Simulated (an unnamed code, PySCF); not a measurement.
System: CsCl, net charge 0, singlet state. 
Coordinates optimised at B3LYP-D3(BJ)/def2-TZVP (unnamed code):
SMILES: [Cl-].[Cs+]
```xyz
2

Cs     0.0000     0.0000    -0.6988
Cl     0.0000     0.0000     2.2608
```
Charge 0, spin multiplicity 1.

Total electronic energies in hartree. Cores are frozen in the correlated levels unless marked. No spin-orbit coupling. The frozen core is the preceding noble-gas configuration, with the filled d and f shells of earlier blocks. The outer core of K, Ca and their heavier congeners is not correlated, a term that matters for these elements. Past Kr the def2 sets carry scalar-relativistic core potentials. Basis-set limits of correlation are two-point, X^-3; Hartree-Fock from the larger set. [CCSD(T)-MP2]/basis is that difference in the basis named.

```csv
level,program,energy (Eh)
revPBE/def2-TZVPD,unnamed code,-480.39775
r2SCAN0-D4/def2-TZVPD,unnamed code + dftd4,-480.41212
CAM-B3LYP/def2-TZVPD,PySCF,-480.43775
B2GP-PLYP-D4/def2-TZVPD,unnamed code + dftd4,[?]
MP2/def2-TZVPP,unnamed code,-479.65304
RI-MP2/def2-TZVPPD,unnamed code,-479.65766
"RI-MP2/CBS(def2-TZVPP,def2-QZVPP)",unnamed code,-479.7077
"RI-MP2/CBS(def2-TZVPP,def2-QZVPP)+[CCSD(T)-MP2]/def2-QZVPP",unnamed code,-479.7330
"CCSD(T)/CBS(def2-TZVPPD,def2-QZVPPD)",unnamed code,-479.7325
```

Question: Fill in the missing entries.

Answer: 
- B2GP-PLYP-D4/def2-TZVPD, energy (Eh): -480.13894
